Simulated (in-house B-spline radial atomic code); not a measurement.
RPA and G0W0 for neutral hydrogen, 1s1, highest spin, as one setting changes: the highest l of the empty states. Start: PBE0. A dash marks a level of low quasi-particle weight. Computed with an all-electron radial atomic-structure program (B-spline basis): all electrons, non-relativistic, point nucleus, each spin shell either full or empty, empty states to the listed l with an (l + 1/2)⁻⁴ tail; G0W0 by contour deformation at full frequency.

With one electron the exact correlation energy is zero, so what RPA and GW give is self-correlation.

| highest l of the empty states | RPA summed (Eh) | RPA extrapolated (Eh) | G0W0 level (eV) |
| --- | --- | --- | --- |
| 2 | -0.018028 | -0.018833 | 1s up -13.090 |
| 3 | -0.018533 | -0.018915 | 1s up -13.095 |
| 4 | -0.018726 | -0.018933 | 1s up -13.096 |
| 5 | -0.018814 | -0.018937 | 1s up -13.097 |
| 6 | -0.01886 | -0.018938 | 1s up -13.097 |
| 7 | ? | ? | ? |
| 8 | -0.018901 | -0.018937 | 1s up -13.097 |
| 9 | -0.01891 | -0.018934 | 1s up -13.097 |
| 10 | ? | ? | ? |
| 11 | -0.018919 | -0.018931 | 1s up -13.097 |

Q: What belongs in the row for 10?

A: RPA summed (Eh): -0.018915; RPA extrapolated (Eh): -0.018931; G0W0 level (eV): 1s up -13.097.

Q: What belongs in the row for 7?

A: RPA summed (Eh): -0.018885; RPA extrapolated (Eh): -0.018938; G0W0 level (eV): 1s up -13.097.

Timing: 10 timed runs behind this needed 0.2 to 0.5 s of wall time each (median 0.35 s), on one thread (processor not recorded).
